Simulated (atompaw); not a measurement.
## H (Z = 1): PAW (atompaw) pseudisation with PBEsol, scalar-relativistic reference atom.

atompaw 4.2.0.5 was run on this input:

```
H 1
GGA-PBESOL scalarrelativistic loggrid 1500 logderivrange -2 5 176
1 0 0 0 0 0
1 0 1
0 0 0
v
0
1.15 0.85 0.95 1.10
y
1.8
n
custom polynom vanderbiltortho sinc
1 -0.5 troulliermartins
1.15
1.15
PWSCFOUT
UPFDX 0.0125d0 UPFXMIN -7.d0 UPFZMESH 1.d0
END
```

Command:

```bash
atompaw < H.input > H.log
```

Resulting log (summary file):

```
Completed calculations for H (AE)

 Exchange-correlation type: GGA, Perdew-Burke-Ernzerhof modified (PBEsol)

 Radial integration grid is logarithmic
 r0 =   6.3033849E-03 h =   6.3033849E-03   n =      1500 rmax =   8.0000000E+01

 Scalar relativistic calculation

 AEatom converged in  19 iterations
   nz     =   1.00
   delta  =       1.195890242575E-18

 All Electron Orbital energies:
  n  l      occupancy      energy
  1  0      1.0000000E+00 -4.6539246E-01

 Total energy
   Total                    :       -0.89979651018982

 ---
 Completed calculations for H (SC)

 Exchange-correlation type: GGA, Perdew-Burke-Ernzerhof modified (PBEsol)

 Radial integration grid is logarithmic
 r0 =   6.3033849E-03 h =   6.3033849E-03   n =      1500 rmax =   8.0000000E+01

 Scalar relativistic calculation

 SCatom converged in   1 iterations
   nz     =   1.00
   delta  =       3.480550954551E-20

 Valence Electron Orbital energies:
  n  l      occupancy      energy
   1  0      1.0000000E+00 -4.6539246E-01

 Total energy
   Total                    :       -0.89979651018981
   Valence                  :       -0.89979651018981

 PAW parameters:
       lmax =            0
         rc =    1.1438869085454759
        irc =          827
   rc_shape =   0.84897207381629547
    rc_vloc =   0.94571194157889782
    rc_core =    1.0942396291155736
   Vloc: Norm-conserving Troullier-Martins with l= 1;e=  -5.0000E-01
   Projector type: polynomial pseudization + Vanderbilt ortho.
   Sinc^2 compensation charge shape zeroed at   8.4897E-01

 Number of basis functions     2
 No.   n  nodes  l      Energy         Cp coeff         Occ
  1    1    0    0   -0.4653925E+00 -0.4968770E+03  0.1000000E+01
  2  999    1    0    0.1800000E+01 -0.3226653E+02  0.0000000E+00

 Eigenvalues of overlap operator (in the basis of projectors):
    1        4.72080991E-01
    2        4.48916541E+02

 Orbital leakage outside PAW augmentation regions
   orb  is_core?  %out_of_sphere
   1 0    F          64.24

 Summary of PAW energies
   Total valence energy     :     -0.89979993013721
   Smooth energy            :      1.23730101094995
   One center               :     -2.13710094108717
   Smooth kinetic           :      0.78034256209234
   Vloc energy              :     -0.04668509720764
   Smooth exch-corr         :     -0.45860041353859
   One-center xc            :     -0.02076047746651
```

The run took about 0.2 s on one core of a shared server CPU.
